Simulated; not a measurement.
Consider the redistribution: `CS[SiH](O)S` + `C[SiH2][SiH2]O` → `CS[SiH](O)O` + `C[SiH2][SiH2]S`.

Computed with an electronic-structure code on PBE0-D4/def2-TZVP structures; ΔE is electronic, products minus reactants. CCSD(T)/CBS is the MP2 limit (def2-TZVPP, def2-QZVPP) plus CCSD(T) − MP2 in def2-TZVPP, frozen cores. Functionals use def2-TZVPP. Each species was taken in one conformer, which may not be the lowest.

`CS[SiH](O)S`:

```xyz
11

C    -0.502   -1.681    0.913
S    -1.138   -0.001    0.624
Si    0.391    0.721   -0.653
O     1.828    1.025    0.077
S    -0.338    2.549   -1.476
H     0.429   -1.655    1.477
H    -1.257   -2.205    1.497
H    -0.354   -2.208   -0.029
H     0.723   -0.314   -1.657
H     1.821    1.663    0.793
H    -1.603    2.106   -1.567
```

`C[SiH2][SiH2]O`:

Cartesian coordinates in Å:
```
C -0.952 -1.514 0.659
Si -0.841 -0.084 -0.552
Si 0.868 1.421 0.018
O 2.361 0.699 0.006
H -1.192 -1.152 1.661
H 0.000 -2.048 0.712
H -1.726 -2.223 0.358
H -2.135 0.656 -0.607
H -0.573 -0.604 -1.927
H 0.833 2.593 -0.907
H 0.694 1.920 1.407
H 2.663 0.337 -0.828
```

`CS[SiH](O)O`:

Cartesian coordinates in Å:
```
C 1.158 1.547 0.270
S 1.293 -0.144 -0.381
Si -0.663 -0.828 0.089
O -0.677 -2.442 -0.192
O -1.848 -0.139 -0.796
H 2.152 1.989 0.213
H 0.468 2.140 -0.328
H 0.834 1.540 1.311
H -0.996 -0.457 1.482
H 0.092 -2.946 0.078
H -1.812 -0.261 -1.747
```

`C[SiH2][SiH2]S`:

```xyz
12

C    -0.584   -0.063    1.766
Si   -0.438    0.931    0.185
Si    0.086   -0.471   -1.612
S     1.923   -1.507   -1.193
H    -1.417   -0.767    1.704
H    -0.751    0.591    2.625
H     0.330   -0.635    1.939
H     0.662    1.932    0.298
H    -1.698    1.677   -0.097
H    -0.907   -1.568   -1.768
H     0.167    0.270   -2.902
H     2.628   -0.390   -0.946
```

| level | ΔE (kJ/mol) |
| --- | --- |
| B2PLYP | -24.8 |
| PBE0 | -25.6 |

Task: What does CCSD(T)/CBS give? (Estimate.)

Result: the program gave: -26.1 kJ/mol. The listed levels differ from it by 1.3, 0.5 kJ/mol.

Largest T1 diagnostic among the species: 0.012.

CCSD(T)/CBS has its own doubt, a few kJ/mol and more with outer-core shells, so smaller differences from it don't rank the levels.

Wall-clock times of runs on species here (11 to 12 atoms): PBE0-D4/def2-TZVPP single point (4 runs), 2.9 to 4.1 s each; MP2/def2-QZVPP single point (4 runs), 22 to 25 s each; PBE0-D4/def2-TZVP relaxation (4 runs), 30 to 51 s each; PBE0-D4/def2-TZVP vibrational analysis (2 runs), 2.2 to 2.6 min each; CCSD(T)/def2-TZVPP single point (4 runs), 2.1 to 3.3 min each. They ran on 4 threads of Arm Neoverse V1. The hosts were shared, and the program was a development build.
